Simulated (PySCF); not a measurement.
A series of derivatives of C1CO[SiH2]OC1

Parent skeleton `[CH2:1]1[CH2:2][O:3][SiH2:4][O:5][CH2:6]1`; one hydrogen on atom 4 is replaced by X. Hydrogens on one atom are averaged.

[PySCF: PBE0-D3(BJ)/def2-SVP structure; GIAO PBE0/pcSseg-1 shieldings; single conformer; no solvent; rapidly exchanging positions averaged; non-relativistic Hamiltonian]

δ = σ(ref) − σ, references computed at the same level: ¹³C (184.41 ppm) and ²⁹Si (351.99 ppm) and ¹H (31.27 ppm) vs TMS; ¹⁷O (334.56 ppm) vs H2O.

Parent (X = H): C1 34.7, C2/C6 66.5, O3/O5 49.8, Si4 -25.1, H(C1) 1.66, H(C2)/H(C6) 4.07, H(Si4) 4.87 ppm. Effects are Δδ = δ(X) − δ(H), positive for deshielding.

(1) Give Δδ (ppm) for X = CN, CH2SiH3, C(S)CH3.

(2) Which position responds most, and to which substituents?

Answers

(1) 
```
      X               SMILES    C1  C2/C6  O3/O5    Si4  H(C1)  H(C2)/H(C6)  H(Si4)
     CN      N#C[SiH]1OCCCO1  -1.8   +1.0   +0.9  -36.8  +0.28        +0.21   -0.36
CH2SiH3  [SiH3]C[SiH]1OCCCO1  -0.3   +0.8   -2.2   +8.5  -0.03        +0.14   +0.24
C(S)CH3   CC(=S)[SiH]1OCCCO1  -0.1   -0.4   +3.1  -27.5  +0.19        +0.08   -0.25
```

(2) Si4: from -36.8 ppm with CN to +8.5 ppm with CH2SiH3.

Experimental scales use liquid or dissolved standards, which lie at an offset from isolated H2O (liquid H2O: subtract about 36 ppm).

Cost: 4 timed runs behind this (PBE0/pcSseg-1 NMR shielding; inputs of 14 to 20 atoms) needed 13 s to 1.9 min of wall time each, on one thread of various AMD EPYC, Arm Neoverse and Intel Xeon processors. The hosts were shared with other jobs, which can slow a run.
